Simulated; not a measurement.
Reactions of `CCc1ncc[nH]1`.

Program: an electronic-structure code. Geometries: PBE0-D4/def2-TZVP. ΔE: electronic, gas phase. CCSD(T)/CBS adds triple-zeta CCSD(T) − MP2 to the extrapolated MP2 energy (def2 sets, frozen cores). This one scheme is used for every species. DFT in def2-TZVPP. One conformer a species, not always the lowest.

```tsv
reaction	ωB97M-V (kJ/mol)	PBE-D4 (kJ/mol)	CCSD(T)/CBS(def2) (kJ/mol)
`CCc1ncc[nH]1` + `OBF` → `CCOBF` + `c1c[nH]cn1`	58	58	62
`CCc1ncc[nH]1` + `[Cl][AlH][Cl]` → `[CH3][Al]([Cl])[Cl]` + `Cc1ncc[nH]1`	-54	-55	-52
`CCc1ncc[nH]1` + `OB(O)S` → `COB(O)S` + `Cc1ncc[nH]1`	43	42	46
`CCc1ncc[nH]1` + `[OH][Al]([F])[F]` → `CC[O][Al]([F])[F]` + `c1c[nH]cn1`	64	64	69
```

Largest T1 diagnostic: 0.013, for `OBF`.

Wall times of runs on species here: PBE0-D4/def2-TZVP vibrational analysis (10 runs), 11 s to 3.7 min each. They ran on 2 to 4 threads of various AMD EPYC, Arm Neoverse and Intel Xeon processors (where recorded), plus one NVIDIA H100 GPU for one of the runs. Some shared hosts and GPUs; development build.
